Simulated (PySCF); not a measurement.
PySCF was given this input:
```python
from pyscf import gto, scf, dft

mol = gto.M(
    atom='''
F    -0.021022    1.090998   -0.294972
O     0.159189    0.002840    0.494662
F    -0.050006   -1.095741   -0.273088
H    -0.634258    0.019968    1.155242
''',
    basis='6-31g',
    charge=1,
    spin=0,
    verbose=4,
    symmetry=True,
)

mf = dft.RKS(mol)
mf.xc = 'blyp'
mf.kernel()
mf.analyze()
```

### Question
What does this run give for the nuclear repulsion energy, HOMO energy, HOMO-LUMO gap, total energy, number of basis functions?

### Answer

The nuclear repulsion energy comes out as 84.8759 Eh. The HOMO energy is -17.63 eV. The HOMO-LUMO gap is 4.27 eV. The total energy is -274.7511 Eh. The number of basis functions comes out as 29.
